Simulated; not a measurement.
Results at the PBE0-D4/def2-TZVP geometry: LUMO energy (PBE0/def2-TZVPP) -0.76 eV; size of the dipole moment (B3LYP/def2-TZVPP) 1.76 D; HOMO–LUMO gap (ωB97M-V/def2-TZVPP) 10.96 eV.

Each molecule was computed in one conformer, which needn't be the lowest.

**Question.** Which molecule gave them?
A. `NCC(=O)[SeH]`
B. `FC([SiH3])[TeH]`
C. `NCOC=[Se]`
D. `N[CH]([AlH2])[SiH3]`

**Answer.** A. The others give `FC([SiH3])[TeH]`: -1.04, 1.36, 9.52; `NCOC=[Se]`: -1.58, 3.14, 8.88; `N[CH]([AlH2])[SiH3]`: -1.46, 1.84, 9.41.

B3LYP here is the variant with VWN-RPA as its local correlation; programs differ in this.

Wall-clock time of a run on species here: PBE0-D4/def2-TZVP vibrational analysis, 2.8 min. It ran on 4 threads of virtual AMD Turin. Shared host; development build.
